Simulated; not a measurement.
All-electron atom: Fr I in [Rn] 7s1 (the NIST ground configuration). Method: scalar-relativistic Kohn-Sham, LDA (Slater exchange, Perdew-Wang correlation), spin-polarised, spherical densities, finite nucleus; open shells are filled with parallel spins first (spin-orbit coupling, left out, can overturn this in heavy ions); Fermi nuclear charge, rms radius 5.6951 fm; computed with a radial shooting solver on a logarithmic mesh with Libxc functionals.

Normalised radial functions P(r) = r R(r), r in bohr:

```
   r/bohr * 7s down (the largest magnitude, 0.471, reaches the edge; | marks zero)
 0.002146                             |*
 0.002979                             | *
 0.004135                             | *
 0.005787                             | *
 0.008033                             | *
  0.01115                             |*
  0.01548                             *
  0.02149                            *|
  0.02983                           * |
  0.04141                          *  |
  0.05749                            *|
   0.0798                             |*
   0.1108                             |   *
   0.1538                             | *
   0.2135                          *  |
   0.2987                        *    |
   0.4147                             |*
   0.5757                             |       *
   0.7991                             |  *
    1.109                    *        |
     1.54                 *           |
    2.138                             |*
    2.968                             |                 *
     4.12                             |                          *
    5.719                             |                        *
    7.939                             |              *
    11.02                             |     *
     15.3                             |*
```

7s down (empty): eigenvalue -2.037 eV, 6 radial nodes at r = 0.0170, 0.0690, 0.177, 0.393, 0.860, 2.11 bohr, <r> = 5.45 bohr, 90 % of the charge inside 8.17 bohr.

The calculation behind this took 5.2 s of wall time on one thread (processor not recorded).
